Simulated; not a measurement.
Reactions of CH2F4GeO, SMILES `[F][GeH2][O]C(F)(F)F`.

Calculated with an electronic-structure code (gas phase, PBE0-D4/def2-TZVP geometries, no zero-point term in ΔE). CCSD(T)/CBS adds triple-zeta CCSD(T) − MP2 to the extrapolated MP2 energy (def2 sets, frozen cores). def2 core potentials past Kr. For Br, Ge, Se, Sn outer-core shells are correlated without core-valence functions, which leaves a few kJ/mol of doubt a bond. Scalar relativity is left out up to krypton. One conformer a species, not always the lowest.

(1) Order these by ΔE at CCSD(T)/CBS, lowest first. (Best estimate.)
A. `[F][GeH2][O]C(F)(F)F` + HBr → `[F][GeH2][Br]` + `OC(F)(F)F`
B. `[F][GeH2][O]C(F)(F)F` + `C[SeH]` → `C[Se][GeH2][F]` + `OC(F)(F)F`
C. `[F][GeH2][O]C(F)(F)F` + `[SiH3][SiH2][GeH3]` → `[F][GeH2][SiH2][SiH3]` + `FC(F)(F)[O][GeH3]`
D. `[F][GeH2][O]C(F)(F)F` + `[OH][SnH]([F])[F]` → `[F][SnH]([F])[O]C(F)(F)F` + `[OH][GeH2][F]`
E. `[F][GeH2][O]C(F)(F)F` + `C=CNCF` → `C=C[NH][GeH2][F]` + `FCOC(F)(F)F`
F. `[F][GeH2][O]C(F)(F)F` + `O[SiH2][SiH](Cl)Cl` → `O[SiH2][GeH2][F]` + `FC(F)(F)O[SiH](Cl)Cl`

Largest T1 diagnostic: 0.015, for `[OH][SnH]([F])[F]`.

Answers

(1) F (-0.66 eV), A (-0.43 eV), B (-0.26 eV), D (+0.01 eV), C (+0.14 eV), E (+0.46 eV).

Wall-clock times of runs on species here: PBE0-D4/def2-TZVP vibrational analysis (11 runs), 3.5 s to 3.1 min each. They ran on 2 to 4 threads of various AMD EPYC, Arm Neoverse and Intel Xeon processors (where recorded). Some shared hosts; development build.
